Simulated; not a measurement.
Species: the astatine ion At2+. Configuration: [Hg] 6p3. Method: Dirac Kohn-Sham, exchange-only LDA, spin-unpolarised, spherical densities, finite nucleus; open shells fill j = l - 1/2 first; Fermi nuclear charge, rms radius 5.5391 fm; computed with a radial shooting solver on a logarithmic mesh with Libxc functionals.

Normalised radial functions P(r) = r R(r) (large component), r in bohr:

```
   r/bohr * 5d5/2 (the largest magnitude, 1.03, reaches the edge; | marks zero)
0.0005908                             *
0.0008007                             *
 0.001076                             *
 0.001459                             *
 0.001977                             *
  0.00268                             *
 0.003603                             *
 0.004883                             *
 0.006617                             *
 0.008897                             *
  0.01206                             *
  0.01634                             |*
  0.02215                             |*
  0.02978                             | *
  0.04035                             |   *
  0.05469                             |     *
  0.07353                             |        *
  0.09965                             |         *
   0.1351                             |      *
    0.183                            *|
   0.2461                  *          |
   0.3335              *              |
    0.452                        *    |
   0.6077                             |           *
   0.8236                             |                         *
    1.116                             |                          *
    1.513                             |                 *
    2.034                             |        *
    2.756                             |  *
    3.736                             *
    5.022                             *
    6.807                             *
```

5d5/2: eigenvalue -54.525 eV, 2 radial nodes at r = 0.176, 0.496 bohr, <r> = 1.14 bohr, 90 % of the charge inside 1.69 bohr.

The calculation behind this took 0.23 s on one thread (processor not recorded).
